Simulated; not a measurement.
System: C₃H₂O₃, charge 0, singlet. C3H2O3 (1,3-dioxol-2-one, SMILES c1(=O)occo1).
B3LYP-D3(BJ)/def2-TZVP minimum from the program:
```xyz
8

O      1.9459    -0.0062     0.3247
C      0.7774    -0.0025     0.1297
O      0.0317     1.0642    -0.2984
C     -1.2802     0.6419    -0.3957
C     -1.3433    -0.6335    -0.0422
O     -0.0735    -1.0641     0.2915
H     -2.0112     1.3573    -0.7212
H     -2.1448    -1.3441     0.0276
```

Atomisation energy term by term, kcal/mol (programs: the program). Open shells are spin-unrestricted; no spin-orbit coupling. Correlated methods leave the cores frozen. Rows without X2C or -DK are non-relativistic. CBS(X,Y): correlation extrapolated as X^-3, Hartree-Fock from the larger set. A bracket is a step between two methods taken in the basis named. 'core' is core correlation in cc-pwCVTZ, 'X2C' scalar relativity in cc-pVTZ-DK, both at CCSD(T). Where a partner has so few electrons that a lower coupled-cluster level is exact, that level stands in.

```
term                                                basis  kcal/mol
-----------------------  --------------------------------  --------
Hartree-Fock                                      cc-pVQZ    600.48
CCSD correlation                     CBS(cc-pVTZ,cc-pVQZ)    283.70
(T)                                  CBS(cc-pVTZ,cc-pVQZ)     27.38
CCSDT(Q) - CCSD(T)                                cc-pVDZ      1.44
core correlation                                cc-pwCVTZ      4.31
scalar relativity                         X2C, cc-pVTZ-DK     -1.17
minus zero-point energy  B3LYP-D3(BJ)/def2-TZVP, harmonic    -31.73
sum: D0                                                       884.4
```
